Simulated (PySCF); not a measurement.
# Spin-orbit coupling and the third ionisation energy along the noble gases

Two-component X2C-1e calculated with PySCF 2.14: MP2 on generalised Hartree-Fock spinors (GMP2), with spin-orbit coupling off and on (screened by Boettger's factors); no Breit or QED terms. Values in eV; the references (NIST) lie between the lowest levels. Elements whose determinants are no pure J levels are left out.

```tsv
element	configurations	spin-free	with spin-orbit	shift	reference
Ne (x2c-QZVPPall-2c, 1s2 frozen)	[He] 2s2 2p4 → [He] 2s2 2p3	63.142	63.183	0.040	63.423
Ar (x2c-QZVPPall-2c, [Ne] frozen)	[Ne] 3s2 3p4 → [Ne] 3s2 3p3	40.337	40.408	0.070	40.735 ± 0.012 (s)
Kr (x2c-QZVPPall-2c, [Ne] frozen)	[Ar] 3d10 4s2 4p4 → [Ar] 3d10 4s2 4p3	35.337	35.590	0.253	35.838 ± 0.02
Rn (x2c-TZVPall-2c, [Kr] 4d10 4f14 frozen)	[Xe] 4f14 5d10 6s2 6p4 → [Xe] 4f14 5d10 6s2 6p3	28.305	28.345	0.040	29.4 ± 1 (s)
```

Problem. Estimate the missing row, Xe (x2c-QZVPPall-2c, [Ar] 3d10 frozen).

Solution. The calculation gives spin-free 30.351; with spin-orbit 30.758; shift 0.407. The reference value is 31.05 ± 0.04 (s).

The largest shift is at Xe, 0.407 eV, where spin-orbit coupling lowers the species with more electrons by more than the one with fewer (starting occupations 5p1/2^2 5p3/2^2 and 5p1/2^2 5p3/2^1).

What remains against the references is mostly the basis and correlation beyond MP2. References marked (s) are semi-empirical, (t) theoretical.
